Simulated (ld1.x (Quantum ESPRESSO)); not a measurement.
# Configuration tests for Am (Z = 95) (ultrasoft)

americium, ultrasoft, made with ld1.x (Quantum ESPRESSO) 7.5 (PBEsol, scalar-relativistic). Core [Xe] 4f14 5d10, reference 5f7 6s2 6p6 6d0 7s2 7p0. Waves: 6s (bound): rcut 1.75, rcutus 2.10 bohr; 7s (bound): rcut 1.75, rcutus 2.10 bohr; 6p (bound): rcut 2.30, rcutus 3.05 bohr; 7p (bound, empty): rcut 2.30, rcutus 3.05 bohr; 6d (bound, empty): rcut 3.80, rcutus 4.65 bohr; 6d channel at 0.8 Ry: rcut 3.80, rcutus 4.65 bohr; 5f (bound): rcut 1.10, rcutus 1.25 bohr; 5f channel at 0.3 Ry: rcut 1.10, rcutus 1.25 bohr. Local part: all-electron potential smoothed inside 1.10 bohr (lloc = -1). Core correction: a·sin(br)/r model core inside 0.80 bohr. Augmentation charge: PSQ, inside the norm-conserving radii.

Energies are relative to the spin-unpolarised reference configuration 5f7 6s2 6p6 6d0 7s2 7p0; without spin polarisation the order of configurations can differ from experiment. Not all tests gave a result: test run stopped at test 4 of 7 (negative rho). The frozen-core shift is the all-electron ΔE with the core orbitals held at their reference shape minus the fully relaxed ΔE.

Its overlap operator is not positive definite in a basis up to 400 Ry (lowest eigenvalue s -0.48, p -0.86), so the file is unfit for use: the generalised eigenproblem breaks down once the basis is large enough, and its test numbers describe a broken file.

```tsv
valence configuration	charge	ΔE all-electron (eV)	error AE − PS (meV)	frozen-core shift (meV)
5f7 6s2 6p6 6d0 7s1 7p0	+1	6.418	-33	+6.3
5f7 6s2 6p6 6d0 7s0 7p0	+2	18.218	-140	+16
5f6 6s2 6p6 6d0 7s0 7p0	+3	40.935	-74	-13
```

Levels in the configuration 5f7 6s2 6p6 6d0 7s0 7p0:

```tsv
level	all-electron (eV)	pseudo (eV)
5f	-16.071	-15.999
6s	-64.564	-64.778
6p	-36.519	-36.683
```

A variational frozen-core shift is positive and of second order in the change. This column holds negative values, so the frozen-core run of ld1.x carries numerical noise or an error of first order here, and the column gives no more than the rough size of the effect.

Note: ghost state, extra bound levels that the all-electron valence spectrum of the same l lacks: d at -40.1 eV (s, p not tested). A true bound ghost makes a file unfit for plane-wave use.

The calculation behind this took 4.8 s (wall time) on one thread (processor not recorded).
